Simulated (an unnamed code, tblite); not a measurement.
Cost and result up the ladder for Be(OMe)2 (C2H6BeO2) (11 atoms). Charge 0, multiplicity 1. Geometry: r2SCAN-D4/def2-SVP.

```xyz
11

Be   -0.0092   -0.0148    0.0081
O    -0.3604    0.7951    1.0925
C    -0.6924    1.6113    2.1475
H    -1.7841    1.6135    2.3298
H    -0.3857    2.6587    1.9629
H    -0.2016    1.2829    3.0837
O     0.3402   -0.8277   -1.0746
C     0.6949   -1.6072   -2.1498
H     0.2153   -1.2540   -3.0827
H     0.3937   -2.6619   -2.0018
H     1.7892   -1.5960   -2.3156
```

The unnamed code on 4 threads of Arm Neoverse V1 on a shared host; xTB runs through tblite. Times are rough, summed over both states, and most runs start from the orbitals of an earlier one. PBE0-D4/def2-TZVP serves as the yardstick here, not as an exact answer. The other state is a doublet.

The xTB rows come from tblite. HOMO above LUMO, or a gap near zero within one spin, warns that the state may not be the lowest or that an electron is smeared out.

Raw xTB energies of ions are shifted by several eV.

| level | functions | wall time | vertical IE (eV) | difference from PBE0-D4/def2-TZVP (eV) | remarks |
| --- | --- | --- | --- | --- | --- |
| GFN2-xTB | 26 | – | 13.61 | 3.96 | – |
| GFN1-xTB | 32 | – | 14.62 | 4.97 | – |
| PBE-D4/def2-TZVP (with forces) | 179 | 8 s | 9.16 | -0.50 | gap within one spin near zero (+1 doublet) |
| PBE0-D4/def2-TZVP | 179 | 11 s | 9.65 | 0.00 | – |
